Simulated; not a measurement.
Results of a calculation; reference values are marked as such.
Cn I, configuration [Rn] 5f14 6d9.5 7s2 7p0.5 (fractional occupations, a model configuration). Code: a radial shooting solver on a logarithmic mesh with Libxc functionals. Model: scalar-relativistic Kohn-Sham, r2SCAN, spin-polarised, spherical densities, finite nucleus; open shells are filled with parallel spins first (spin-orbit coupling, left out, can overturn this in heavy ions); meta-GGA in the generalised Kohn-Sham scheme; Fermi nuclear charge, rms radius 6.07 fm (estimated from 0.836 A^(1/3) + 0.57 fm).

Normalised radial functions P(r) = r R(r), r in bohr:

r,7s down,6d up,6d down
0.0007346,0.0473,0.0000,0.0000
0.001216,0.0588,0.0000,0.0000
0.001997,0.0685,0.0002,0.0002
0.003279,0.0711,0.0006,0.0006
0.005385,0.0574,0.0021,0.0021
0.008913,0.0154,0.0073,0.0073
0.01464,-0.0519,0.0234,0.0234
0.02404,-0.1002,0.0661,0.0662
0.03979,-0.0348,0.1507,0.1510
0.06534,0.1207,0.2168,0.2174
0.1073,0.0463,0.0669,0.0671
0.1762,-0.1891,-0.2656,-0.2663
0.2916,0.1441,-0.0419,-0.0420
0.4789,0.0823,0.4323,0.4333
0.7865,-0.3830,-0.2049,-0.2058
1.302,0.3152,-0.8601,-0.8616
2.138,0.7533,-0.6015,-0.6012
3.511,0.3841,-0.1917,-0.1896
5.765,0.0640,-0.0261,-0.0247
9.543,0.0023,-0.0009,-0.0008
15.67,0.0000,0.0000,0.0000

7s down: eigenvalue -10.847 eV, 6 radial nodes at r = 0.0101, 0.0446, 0.116, 0.251, 0.510, 1.10 bohr, <r> = 2.39 bohr, 90 % of the charge inside 3.49 bohr. 6d up: eigenvalue -10.571 eV, 3 radial nodes at r = 0.118, 0.302, 0.709 bohr, <r> = 1.72 bohr, 90 % of the charge inside 2.61 bohr. 6d down: eigenvalue -10.179 eV, 3 radial nodes at r = 0.118, 0.301, 0.708 bohr, <r> = 1.71 bohr, 90 % of the charge inside 2.60 bohr.

The calculation behind this took 0.48 s of wall time on one thread (processor not recorded).
